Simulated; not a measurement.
Harmonic frequencies (cm⁻¹) at PBE0-D4/def2-TZVP from the program: 24, 72, 100, 160, 402, 423, 473, 476, 593, 628, 677, 729, 845, 883, 889, 991, 1004, 1386, 2010, 2142, 2148, 2163, 3075, 3144.

Each molecule was computed in one conformer, which needn't be the lowest.

Q: Which molecule is it?
A. `[Cl][GaH][CH2][GeH3]`
B. `F[CH2][GaH][SiH2]Cl`
C. `B/C=C(/O)F`
D. `FBB[SiH3]`

A: A.

Wall times of runs on species here: PBE0-D4/def2-TZVP vibrational analysis (4 runs), 1.8 to 5.3 min each. They ran on 2 to 4 threads of Arm Neoverse V1 or Intel Xeon at 2.5 GHz (where recorded). Some shared hosts; development build.
